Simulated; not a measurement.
A relaxation, step by step

CH₄AlClO, closed shell, PBE0-D4/def2-TZVP. Settings:

```yaml
hamiltonian: {xc: pbe0, dispersion: d4}
relax: {f_tol: 0.005, max_steps: 200}
```

Start, a step off a saddle point along its unstable mode:

```json
{"atom": "Al1", "x (Å)": "-0.7358", "y (Å)": "0.9284", "z (Å)": "-0.1102"}
{"atom": "C2", "x (Å)": "0.5826", "y (Å)": "-0.6044", "z (Å)": "0.2040"}
{"atom": "O3", "x (Å)": "-1.2435", "y (Å)": "0.1484", "z (Å)": "-1.4818"}
{"atom": "H4", "x (Å)": "-0.4677", "y (Å)": "-0.4553", "z (Å)": "-1.0258"}
{"atom": "Cl5", "x (Å)": "-0.7339", "y (Å)": "2.4515", "z (Å)": "1.2897"}
{"atom": "H6", "x (Å)": "0.2512", "y (Å)": "-0.8878", "z (Å)": "1.1986"}
{"atom": "H7", "x (Å)": "1.5004", "y (Å)": "-0.0253", "z (Å)": "0.2206"}
{"atom": "H8", "x (Å)": "0.8466", "y (Å)": "-1.5556", "z (Å)": "-0.2949"}
```

```csv
step,energy less the last (meV),largest force component (eV/Å)
1,2156.4,2.033
2,1456.3,2.305
3,844.9,1.563
4,487.6,0.923
5,265.6,0.667
6,122.0,0.551
7,46.6,0.465
8,45.6,0.511
9,1.4,0.117
10,0.2,0.013
11,0.0,0.014
12,0.0,0.002
```

Step 7, positions (Å) and forces (eV/Å):

```json
{"atom": "Al1", "x": "-0.511", "y": "0.694", "z": "-0.033", "Fx": "-0.304", "Fy": "0.172", "Fz": "-0.098"}
{"atom": "C2", "x": "0.809", "y": "-0.597", "z": "0.515", "Fx": "0.147", "Fy": "-0.148", "Fz": "0.121"}
{"atom": "O3", "x": "-1.434", "y": "0.440", "z": "-1.448", "Fx": "0.465", "Fy": "-0.436", "Fz": "0.009"}
{"atom": "H4", "x": "-1.134", "y": "-0.353", "z": "-1.917", "Fx": "-0.350", "Fy": "0.376", "Fz": "0.015"}
{"atom": "Cl5", "x": "-0.964", "y": "2.440", "z": "1.029", "Fx": "0.041", "Fy": "-0.028", "Fz": "0.011"}
{"atom": "H6", "x": "0.622", "y": "-0.988", "z": "1.523", "Fx": "0.021", "Fy": "0.106", "Fz": "-0.100"}
{"atom": "H7", "x": "1.825", "y": "-0.190", "z": "0.505", "Fx": "-0.062", "Fy": "0.010", "Fz": "0.039"}
{"atom": "H8", "x": "0.788", "y": "-1.445", "z": "-0.174", "Fx": "0.042", "Fy": "-0.051", "Fz": "0.003"}
```

Step 8, positions (Å) and forces (eV/Å):

```
atom       x       y       z      Fx      Fy      Fz
 Al1  -0.564   0.641   0.006   0.511  -0.271  -0.437
  C2   0.822  -0.627   0.520  -0.301   0.351   0.253
  O3  -1.363   0.452  -1.467  -0.299  -0.076  -0.202
  H4  -1.287  -0.314  -2.040   0.018   0.210   0.210
 Cl5  -0.901   2.421   1.038  -0.084   0.013   0.099
  H6   0.621  -0.947   1.543   0.143  -0.171   0.128
  H7   1.790  -0.123   0.524   0.065   0.002   0.018
  H8   0.884  -1.502  -0.123  -0.054  -0.057  -0.068
```

Step 9, positions (Å) and forces (eV/Å):

```json
{"atom": "Al1", "x": "-0.510", "y": "0.636", "z": "-0.066", "Fx": "-0.016", "Fy": "0.009", "Fz": "-0.004"}
{"atom": "C2", "x": "0.831", "y": "-0.613", "z": "0.551", "Fx": "0.103", "Fy": "-0.117", "Fz": "0.002"}
{"atom": "O3", "x": "-1.421", "y": "0.464", "z": "-1.479", "Fx": "-0.012", "Fy": "0.035", "Fz": "0.028"}
{"atom": "H4", "x": "-1.355", "y": "-0.275", "z": "-2.079", "Fx": "0.014", "Fy": "-0.017", "Fz": "0.002"}
{"atom": "Cl5", "x": "-0.903", "y": "2.377", "z": "1.030", "Fx": "-0.011", "Fy": "-0.003", "Fz": "-0.009"}
{"atom": "H6", "x": "0.636", "y": "-0.959", "z": "1.570", "Fx": "-0.036", "Fy": "0.059", "Fz": "-0.022"}
{"atom": "H7", "x": "1.816", "y": "-0.135", "z": "0.565", "Fx": "-0.020", "Fy": "0.023", "Fz": "0.013"}
{"atom": "H8", "x": "0.906", "y": "-1.495", "z": "-0.090", "Fx": "-0.023", "Fy": "0.011", "Fz": "-0.010"}
```

Last step (12):

```json
{"atom": "Al1", "x (Å)": "-0.5030", "y (Å)": "0.6371", "z (Å)": "-0.0723"}
{"atom": "C2", "x (Å)": "0.8390", "y (Å)": "-0.6155", "z (Å)": "0.5430"}
{"atom": "O3", "x (Å)": "-1.4327", "y (Å)": "0.4638", "z (Å)": "-1.4728"}
{"atom": "H4", "x (Å)": "-1.3603", "y (Å)": "-0.2806", "z (Å)": "-2.0671"}
{"atom": "Cl5", "x (Å)": "-0.8954", "y (Å)": "2.3770", "z (Å)": "1.0252"}
{"atom": "H6", "x (Å)": "0.6095", "y (Å)": "-0.9562", "z (Å)": "1.5567"}
{"atom": "H7", "x (Å)": "1.8193", "y (Å)": "-0.1319", "z (Å)": "0.5882"}
{"atom": "H8", "x (Å)": "0.9235", "y (Å)": "-1.4937", "z (Å)": "-0.1008"}
```

The run took about 29 s on 4 CPU threads of an Arm Neoverse V1 (shared host).
